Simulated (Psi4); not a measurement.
Someone meant to run HF/3-21G (Psi4) on C₆H₅Cl, charge -1, doublet, at the geometry of the source list (a state made from the parent by changing its charge; the spin is typed, not shown lowest) (a gas-phase anion, which may not be bound at this level).

Psi4 was given this input:
```
memory 2 GB

molecule mol {
-1 2
Cl    3.040500    0.221900   -0.001600
C     1.318700    0.096200   -0.000700
C     0.548900    1.248000    0.012600
C    -0.830800    1.140800    0.013200
C    -1.435200   -0.104700    0.000700
C    -0.656400   -1.249400   -0.012500
C     0.724200   -1.155100   -0.013200
H     1.024200    2.216600    0.022300
H    -1.434100    2.035700    0.023500
H    -2.511900   -0.183300    0.001300
H    -1.123400   -2.222400   -0.022200
H     1.335100   -2.044400   -0.023500
units bohr
}

set {
  basis 3-21g
  reference uhf
}

energy('scf')
print_variables()
```

The log (banner, timings and long lists left out):

```
   => Loading Basis Set <=

    Name: 3-21G
    Role: ORBITAL
    Keyword: BASIS

         ---------------------------------------------------------
                                   SCF
               by Justin Turney, Rob Parrish, Andy Simmonett
                          and Daniel G. A. Smith
                              UHF Reference
         ---------------------------------------------------------

  ==> Geometry <==

    Molecular point group: c1
    Full point group: C1

    Geometry (in Bohr), charge = -1, multiplicity = 2:

       Center              X                  Y                   Z               Mass
    ------------   -----------------  -----------------  -----------------  -----------------
         CL           2.151060766490     0.156995331969    -0.001123790981    34.968852682000
         C            0.429260766490     0.031295331969    -0.000223790981    12.000000000000
         C           -0.340539233510     1.183095331969     0.013076209019    12.000000000000
         C           -1.720239233510     1.075895331969     0.013676209019    12.000000000000
         C           -2.324639233510    -0.169604668031     0.001176209019    12.000000000000
         C           -1.545839233510    -1.314304668031    -0.012023790981    12.000000000000
         C           -0.165239233510    -1.220004668031    -0.012723790981    12.000000000000
         H            0.134760766490     2.151695331969     0.022776209019     1.007825032230
         H           -2.323539233510     1.970795331969     0.023976209019     1.007825032230
         H           -3.401339233510    -0.248204668031     0.001776209019     1.007825032230
         H           -2.012839233510    -2.287304668031    -0.021723790981     1.007825032230
         H            0.445660766490    -2.109304668031    -0.023023790981     1.007825032230

  Running in c1 symmetry.

  Rotational constants: A =      0.68652  B =      0.18967  C =      0.14861 [cm^-1]
  Rotational constants: A =  20581.46139  B =   5686.25234  C =   4455.33190 [MHz]
  Nuclear repulsion =  600.299261315069657

  Charge       = -1
  Multiplicity = 2
  Electrons    = 59
  Nalpha       = 30
  Nbeta        = 29

  ==> Algorithm <==

  SCF Algorithm Type is DF.
  DIIS enabled.
  MOM disabled.
  Fractional occupation disabled.
  Guess Type is SAD.
  Energy threshold   = 1.00e-06
  Density threshold  = 1.00e-06
  Integral threshold = 1.00e-12

  ==> Primary Basis <==

  Basis Set: 3-21G
    Blend: 3-21G
[...]
   @DF-UHF iter  11:  -669.64549225157430   -2.48401e-08   2.32072e-06 DIIS
   @DF-UHF iter  12:  -669.64549176691446    4.84660e-07   1.00894e-06 DIIS
   @DF-UHF iter  13:  -669.64549174297770    2.39368e-08   7.32389e-07 DIIS
  Energy and wave function converged.

  ==> Post-Iterations <==

   @Spin Contamination Metric:   2.513479648E-03
   @S^2 Expected:                7.500000000E-01
   @S^2 Observed:                7.525134796E-01
   @S   Expected:                5.000000000E-01
   @S   Observed:                5.000000000E-01

    Orbital Energies [Eh]
    ---------------------

    Alpha Occupied:

[...]
    Alpha Virtual:

[...]
    Beta Occupied:

[...]
    Beta Virtual:

[...]
    Final Occupation by Irrep:
              A
    DOCC [    29 ]
    SOCC [     1 ]
    NA   [    30 ]
    NB   [    29 ]

  @DF-UHF Final Energy:  -669.64549174297770

   => Energetics <=

    Nuclear Repulsion Energy =            600.2992613150696570
    One-Electron Energy =               -2109.9393878472988035
    Two-Electron Energy =                 839.9946347892515632
    Total Energy =                       -669.6454917429776970

  UHF NO Occupations:
  HONO-2 :   28  A 1.9998405
  HONO-1 :   29  A 1.9992720
  HONO-0 :   30  A 1.0000000
  LUNO+0 :   31  A 0.0007280
  LUNO+1 :   32  A 0.0001595
  LUNO+2 :   33  A 0.0001038
  LUNO+3 :   34  A 0.0000846

Computation Completed

Properties will be evaluated at   0.000000,   0.000000,   0.000000 [a0]

Properties computed using the SCF density matrix

 Multipole Moments:

 ------------------------------------------------------------------------------------
     Multipole            Electronic (a.u.)      Nuclear  (a.u.)        Total (a.u.)
 ------------------------------------------------------------------------------------

 L = 1.  Multiply by 2.5417464519 to convert [e a0] to [Debye]
 Dipole X            :          3.8384285           -4.5926755           -0.7542471
 Dipole Y            :          0.2801025           -0.3351707           -0.0550683
 Dipole Z            :         -0.0019819            0.0024201            0.0004382
 Magnitude           :                                                    0.7562548

 ------------------------------------------------------------------------------------

  Variable Map:
  ----------------------------------------------------------------------------
[...]
  Array Variable Map:
  ----------------------------------------------------------------------------
[...]
[...]
```

Task: Diagnose this run.

Result: Units bohr was typed over coordinates in ångström. The run ends without an error, but with the wrong result: -669.64549 Eh against -686.03469 Eh for the correct input (16.39 Eh). Signs: nuclear repulsion 600.30 Eh in place of 317.66 Eh; <S^2> 0.75 in place of 0.84. Mend: drop the line.
```diff
-units bohr
 }
```
